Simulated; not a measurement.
Reactions of H$_{8}$SSi$_{3}$, SMILES `[SiH3][SiH2]S[SiH3]`.

Calculated with an electronic-structure code (gas phase, PBE0-D4/def2-TZVP geometries, no zero-point term in ΔE). CCSD(T)/CBS adds triple-zeta CCSD(T) − MP2 to the extrapolated MP2 energy (def2 sets, frozen cores). This one scheme is used for every species. DFT in def2-TZVPP. No spin–orbit coupling; open shells (•) take unrestricted orbitals. For As, Br, Ge outer-core shells are correlated without core-valence functions, which leaves a few kJ/mol of doubt a bond. Scalar relativity is left out up to krypton. One conformer a species, not always the lowest.

| reaction | B2PLYP (kcal/mol) | ωB97X-V (kcal/mol) | r2SCAN-D4 (kcal/mol) |
| --- | --- | --- | --- |
| `[SiH3][SiH2]S[SiH3]` + `BO` → `BO[SiH2]S[SiH3]` + SiH₄ | -22.7 | -21.3 | -20.5 |
| `[SiH3][SiH2]S[SiH3]` + `O[AsH2]` → `[SiH3][AsH2]` + `O[SiH2]S[SiH3]` | -39.1 | -37.3 | -38.7 |
| `[SiH3][SiH2]S[SiH3]` → `[SiH3][S]`• + `[SiH2][SiH3]`• | 83.4 | 88.6 | 83.6 |
| `[SiH3][SiH2]S[SiH3]` + `OCF` → `FCO[SiH2][SiH3]` + `[SiH3]S` | -4.0 | -3.2 | -2.2 |
| `[SiH3][SiH2]S[SiH3]` + `OB(O)[O][GeH3]` → `[SiH3][SiH2][O][GeH3]` + `OB(O)S[SiH3]` | 11.8 | 12.2 | 12.0 |
| `[SiH3][SiH2]S[SiH3]` + `N=C(O)CO` → `OC/C(O)=N\[SiH3]` + `[SiH3][SiH2]S` | 2.3 | 3.0 | 3.1 |
| `[SiH3][SiH2]S[SiH3]` + NH₃ → `N[SiH2]S[SiH3]` + SiH₄ | -14.3 | -12.8 | -12.0 |
| `[SiH3][SiH2]S[SiH3]` + `COB(F)Br` → `CO[SiH2]S[SiH3]` + `FB([SiH3])Br` | 13.7 | 14.0 | 14.9 |
| `[SiH3][SiH2]S[SiH3]` + ethanol → `CC[SiH3]` + `O[SiH2]S[SiH3]` | -41.8 | -39.6 | -40.1 |
| `[SiH3][SiH2]S[SiH3]` + `[SiH3]S` → `[SiH3]S[SiH2]S[SiH3]` + SiH₄ | -16.9 | -17.2 | -17.2 |

(1) Give the CCSD(T)/CBS values in the same order. (An estimate is asked.)

Largest T1 diagnostic: 0.015, for `[SiH2][SiH3]`•.

## Answers

(1) The program gave: -21.6, -39.4, 89.6, -2.2, 12.5, 3.8, -12.5, 13.7, -41.3, -18.1 kcal/mol.

Wall times of runs on species here (4 to 13 atoms): PBE0-D4/def2-TZVPP single point (26 runs), 0.45 to 9 s each on 2 to 4 threads, plus one NVIDIA H100 GPU for 2 of the runs; PBE0-D4/def2-TZVP vibrational analysis (19 runs), 7.5 s to 3.7 min each on 2 to 4 threads. They ran on various AMD EPYC, Arm Neoverse and Intel Xeon processors (where recorded). Some hosts and some GPUs were shared with other jobs. The program was a development build.
